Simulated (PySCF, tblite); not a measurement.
Isomers of C6H14N2. Computed with GFN2-xTB (tblite): harmonic, unscaled wavenumbers at the GFN2-xTB geometry, gas phase. Errors from tens to a few hundred cm⁻¹ against measured bands are possible. One conformer each.

Electronic energies: PBE0/pcSseg-1 single points on the GFN2-xTB geometries (PySCF, gas phase).

```json
{"SMILES": "C[C@H]1CCCNN1C", "electronic energy, lowest = 0 (kJ/mol)": "0.0"}
{"SMILES": "CCCC/C=N\\NC", "electronic energy, lowest = 0 (kJ/mol)": "31.7"}
{"SMILES": "CC(C)N(N)C1CC1", "electronic energy, lowest = 0 (kJ/mol)": "85.9"}
{"SMILES": "CC/C=N\\NC(C)C", "electronic energy, lowest = 0 (kJ/mol)": "19.9"}
{"SMILES": "CC(C)N1CCCN1", "electronic energy, lowest = 0 (kJ/mol)": "18.7"}
{"SMILES": "CCN1NCC[C@@H]1C", "electronic energy, lowest = 0 (kJ/mol)": "7.8"}
{"SMILES": "C=CN(C)N(C)CC", "electronic energy, lowest = 0 (kJ/mol)": "94.8"}
{"SMILES": "C=CCN(N)C(C)C", "electronic energy, lowest = 0 (kJ/mol)": "87.4"}
```

Problem. How do GFN2-xTB zero-point energies change the relative energies?

Solution. 
```tsv
SMILES	ZPE (kJ/mol)	of it from modes above 1550 cm⁻¹	electronic (kJ/mol)	with ZPE, lowest = 0 (kJ/mol)	lowest mode (cm⁻¹)	rings
C[C@H]1CCCNN1C	521.4	249.5	0.0	0.0	111	1
CCN1NCC[C@@H]1C	519.8	252.3	7.8	6.1	38	1
CC(C)N1CCCN1	521.0	253.2	18.7	18.2	65	1
CC/C=N\NC(C)C	512.1	264.3	19.9	10.5	46	0
CCCC/C=N\NC	511.8	261.9	31.7	22.1	29	0
CC(C)N(N)C1CC1	513.7	266.8	85.9	78.1	59	1
C=CCN(N)C(C)C	509.6	275.3	87.4	75.6	69	0
C=CN(C)N(C)CC	507.6	262.0	94.8	81.0	56	0
```

The zero-point energies span 13.8 kJ/mol, from `C=CN(C)N(C)CC` to `C[C@H]1CCCNN1C`. The lowest isomer stays, but the order above it changes.

Problem. And how do the electronic energies of GFN2-xTB itself compare?

Solution. `C[C@H]1CCCNN1C` 0.0; `CCN1NCC[C@@H]1C` 8.7; `CC(C)N1CCCN1` 14.7; `CC/C=N\NC(C)C` 53.3; `CCCC/C=N\NC` 67.0; `CC(C)N(N)C1CC1` 114.8; `C=CCN(N)C(C)C` 147.8; `C=CN(C)N(C)CC` 92.4 kJ/mol, lowest = 0. Against the energies above, taken from the same isomer `C[C@H]1CCCNN1C`, the largest difference is 60.4 kJ/mol.

Problem. What do entropy and thermal enthalpy add at 298.15 K and 1 bar (rigid rotor, harmonic oscillator, one conformer each)?

Solution. 
```
         SMILES  point group  symmetry number  S (J/(mol K))  H − H(0) (kJ/mol)  ZPE + H − H(0) − TS (kJ/mol)
 C[C@H]1CCCNN1C           C1                1          364.8              24.37                         437.0
CCN1NCC[C@@H]1C           C1                1          388.9              26.21                         430.1
   CC(C)N1CCCN1           C1                1          382.5              25.84                         432.8
  CC/C=N\NC(C)C           C1                1          418.7              29.93                         417.1
    CCCC/C=N\NC           C1                1          425.9              30.24                         415.1
 CC(C)N(N)C1CC1           C1                1          397.3              28.19                         423.4
  C=CCN(N)C(C)C           C1                1          408.1              29.65                         417.6
  C=CN(C)N(C)CC           C1                1          411.8              30.08                         414.9
```

Wall-clock times with 22 atoms in the input, where recorded: PBE0/pcSseg-1 NMR shielding in PySCF (8 runs), 33 s to 2.1 min each. They ran on one thread of Arm Neoverse V1 or Arm Neoverse V2 (where recorded). Some hosts were shared with other jobs.
